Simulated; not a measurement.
Species: Og. Configuration: [Rn] 5f14 6d10 7s2 7p6 (a chosen configuration; the ground configuration is not known). Method: Dirac Kohn-Sham, OLYP, spin-unpolarised, spherical densities, finite nucleus; Fermi nuclear charge, rms radius 6.14 fm (estimated from 0.836 A^(1/3) + 0.57 fm); computed with a radial shooting solver on a logarithmic mesh with Libxc functionals.

X-ray form factor f0, the Fourier transform of the density (f0(0) = 118):

sin(theta)/lambda (1/angstrom)  f0 (electrons)
0.05                                   116.271
0.1                                    111.902
0.15                                   106.376
0.2                                    100.679
0.25                                    95.215
0.3                                     90.104
0.4                                     80.960
0.5                                     73.136
0.6                                     66.450
0.8                                     55.763
1                                       47.743
1.25                                    40.385
1.5                                     35.018
2                                       27.222

The run behind this needed 0.16 s of wall time on one thread (processor not recorded).
